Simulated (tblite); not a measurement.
Species: C6H9ClNP.
Atom-mapped SMILES: `[CH3:1][CH:2]([CH3:3])[n:4]1[cH:5][p:6][cH:7][c:8]1[Cl:9]` (hydrogens: H10, H11, H12 on C1; H13 on C2; H14, H15, H16 on C3; H17 on C5; H18 on C7)

Structure used (GFN2-xTB), in Å, numbered top down from 1:
```
atom  x, y, z in Å
C1    -1.6136    0.0407   -1.0915
C2    -0.7123   -0.5214    0.0068
C3    -1.3189   -0.3272    1.3956
N4     0.6033    0.0914   -0.0585
C5     0.8160    1.4202    0.1138
P6     2.4548    1.9064   -0.0086
C7     2.8736    0.2256   -0.3086
C8     1.7662   -0.5670   -0.2951
Cl9    1.7696   -2.2703   -0.5496
H10   -1.7998    1.1007   -0.9381
H11   -1.1477   -0.0915   -2.0654
H12   -2.5665   -0.4818   -1.0880
H13   -0.5674   -1.5921   -0.1689
H14   -1.4959    0.7258    1.5997
H15   -2.2662   -0.8557    1.4599
H16   -0.6490   -0.7196    2.1573
H17   -0.0226    2.0624    0.3089
H18    3.8678   -0.1404   -0.4814
```

Calculated harmonic vibrations of the isolated species, GFN2-xTB (tblite), most abundant isotopes, no scaling. Against measured fundamentals such values can be off by several per cent, at times by over 20. One conformer, not necessarily the lowest.

Harmonic wavenumbers (cm⁻¹): 34.0, 98.2, 176.9, 179.1, 201.9, 213.5, 247.1, 346.6, 356.8, 407.2, 456.1, 513.8, 562.2, 567.5, 710.8, 714.2, 768.0, 867.6, 918.4, 947.3, 962.1, 974.8, 983.3, 1096.0, 1140.5, 1142.5, 1178.7, 1198.4, 1294.0, 1298.7, 1380.0, 1394.9, 1403.1, 1417.6, 1477.8, 1484.7, 1485.5, 1493.4, 1497.1, 2952.6, 3039.3, 3042.4, 3044.4, 3046.8, 3049.7, 3053.6, 3133.4, 3147.2.

A = 1353, B = 1108, C = 701.2 MHz; mass 161.016 u (most abundant isotopes); point group Cs, symmetry number 1.

**Question.** Zero-point energy?

**Answer.** ½Σν̃ = 30550 cm⁻¹ = 365.46 kJ/mol.

**Question.** What is S at 200 K and 1 bar for an ideal gas of classical rigid rotors and harmonic oscillators?

**Answer.** Translation 163.93, rotation 120.98, vibration 73.12: S = 358.0 J/(mol K).

**Question.** And Cp and H(200 K) − H(0)?

**Answer.** Cp = 117.50 J/(mol K), of which vibrations give 84.24 (their classical limit is 48 R = 399.1); H(200 K) − H(0) = 14.80 kJ/mol without the zero-point energy, 8.14 from vibrations.

**Question.** Which modes carry the vibrational entropy at 200 K?

**Answer.** 34.0 cm⁻¹: 20.04; 98.2 cm⁻¹: 11.37; 176.9 cm⁻¹: 6.85; 179.1 cm⁻¹: 6.76; 201.9 cm⁻¹: 5.91; 213.5 cm⁻¹: 5.52 J/(mol K); the other 42 give 16.67 together.

**Question.** What must be added to the electronic energy to get the Gibbs energy at 200 K and 1 bar?

**Answer.** ZPE + [H(200 K) − H(0)] − T·S = 365.46 + 14.80 − 71.61 = 308.65 kJ/mol.

**Question.** Blend soft modes into free rotors: weight 1/[1 + (100 cm⁻¹/ν̃)⁴] for the oscillator and the rest for a rotor with moment μB/(μ + B), μ = h/(8π²ν), B = 10⁻⁴⁴ kg m². What vibrational entropy results?

**Answer.** 67.85 J/(mol K) in place of 73.12, which changes −T·S at 200 K by +1.05 kJ/mol.

Hindered rotation and anharmonicity are outside this model. Other conformers, if any are populated, would add a mixing term that is left out.

The run took 1.9 s wall, 0.98 s CPU on one thread, Intel Xeon Platinum 8488C (x86_64), no GPU, shared host with 192 logical CPUs at a one-minute load of 85. This covers the Hessian and the dipole derivatives.
